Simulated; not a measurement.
Problem. Species: Bk III. Configuration: [Rn] 5f9. Calculated with a radial shooting solver on a logarithmic mesh with Libxc functionals: Dirac Kohn-Sham, PBEsol, spin-unpolarised, spherical densities, finite nucleus; open shells fill j = l - 1/2 first; Fermi nuclear charge, rms radius 5.82 fm (estimated from 0.836 A^(1/3) + 0.57 fm). Some entries of the table are withheld. Estimate them.

orbital,occ.,eigenvalue (Ry),<1/r> (bohr^-1)
1s1/2,2,-9677.658,135.0
2s1/2,2,-1845.561,34.57
2p1/2,2,-1785.499,34.60
2p3/2,4,-1418.480,24.23
3s1/2,2,-474.3635,12.50
3p1/2,2,(1),12.42
3p3/2,4,(2),9.675
3d3/2,4,-316.2001,9.581
3d5/2,6,-299.3467,9.058
4s1/2,2,(3),5.366
4p1/2,2,-112.2302,5.262
4p3/2,4,-89.27974,4.317
4d3/2,4,(4),(5)
4d5/2,6,(6),(7)
4f5/2,6,-37.44905,3.712
4f7/2,8,-36.32246,3.643
5s1/2,2,-29.11694,2.421
5p1/2,2,(8),2.311
5p3/2,4,(9),1.952
5d3/2,4,-10.38775,(10)
5d5/2,6,-9.52826,(11)
6s1/2,2,-4.99502,1.006
6p1/2,2,-3.46140,0.8901
6p3/2,4,-2.56645,0.7362
5f5/2,6,-1.32671,1.115
5f7/2,3,-1.21942,1.078

Solution. 
(1) 3p1/2 eigenvalue (Ry): -446.3849
(2) 3p3/2 eigenvalue (Ry): -360.6552
(3) 4s1/2 eigenvalue (Ry): -125.1573
(4) 4d3/2 eigenvalue (Ry): -68.70277
(5) 4d3/2 <1/r> (bohr^-1): 4.143
(6) 4d5/2 eigenvalue (Ry): -64.56218
(7) 4d5/2 <1/r> (bohr^-1): 3.959
(8) 5p1/2 eigenvalue (Ry): -23.87307
(9) 5p3/2 eigenvalue (Ry): -18.09130
(10) 5d3/2 <1/r> (bohr^-1): 1.731
(11) 5d5/2 <1/r> (bohr^-1): 1.658

The run behind this took 0.25 s of wall time on one thread (processor not recorded).
